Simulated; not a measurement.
Results at the PBE0-D4/def2-TZVP geometry: HOMO energy (ωB97M-V/def2-TZVPP) -10.30 eV; size of the dipole moment (PBE/def2-TZVPP) 0.82 D; size of the dipole moment (B3LYP/def2-TZVPP) 0.89 D.

(1) Which molecule gave them?
A. `BOC[SiH3]`
B. `[SiH3][S][SnH3]`
C. `C=[C]([AlH2])SC`
D. `[ZnH][O][GeH3]`

## Answers

(1) D. The others give `[SiH3][S][SnH3]`: -9.47, 1.36, 1.40; `BOC[SiH3]`: -10.82, 1.49, 1.48; `C=[C]([AlH2])SC`: -8.23, 0.89, 0.90.

B3LYP here is the variant with VWN-RPA as its local correlation; programs differ in this.

Wall times of runs on species here: PBE0-D4/def2-TZVP vibrational analysis (4 runs), 86 s to 3.4 min each. They ran on 2 to 4 threads of Arm Neoverse V1 or Intel Xeon Platinum 8488C (where recorded). Some shared hosts; development build.
